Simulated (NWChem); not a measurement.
System: AlPH$_{6}$O; SMILES of its parts P.[OH][AlH2]

```xyz
9

Al    -0.6208     0.9535    -0.0973
H     -1.3192     0.9132     1.3436
H     -1.4750     0.8449    -1.4400
O      0.9138     1.7269    -0.2657
H      1.3871     2.1050     0.4767
P      0.0555    -1.5617    -0.1722
H      0.8748    -2.1652     0.8174
H      0.7532    -2.0192    -1.3190
H     -0.9941    -2.5160    -0.1760
```
Atoms are numbered in this order, from 1.

All runs: NWChem. Pople sets run with spherical d functions. STO-3G and 3-21G are far too small for this property and stand as cheap habits. Geometry: optimised at PBE0/def2-SVP. GIAO values for the isolated, static molecule; σ is the absolute isotropic shielding, δ = σ(reference) − σ with the isolated reference molecule computed at the same levels (1H: tetramethylsilane, 17O: water, 31P: phosphine).

For level Hartree-Fock/STO-3G:

```yaml
"σ Al1 (ppm)": 505.0
"δ H2 (ppm)": 1.09
"δ H3 (ppm)": 1.47
"δ O4 (ppm)": -57.1
"δ H5 (ppm)": -3.83
"δ P6 (ppm)": -11.8
"δ H7 (rotor mean) (ppm)": 1.30
```

Question: What are these values for level B3LYP/6-311G**?

Answer: The σ Al1 (ppm) is 442.7 and the δ H2 (ppm) comes out as 4.62. The δ H3 (ppm) comes out as 4.49, the δ O4 (ppm) comes out as 22.4 and the δ H5 (ppm) comes out as 0.36. The δ P6 (ppm) is 52.3 and the δ H7 (rotor mean) (ppm) comes out as 3.23.
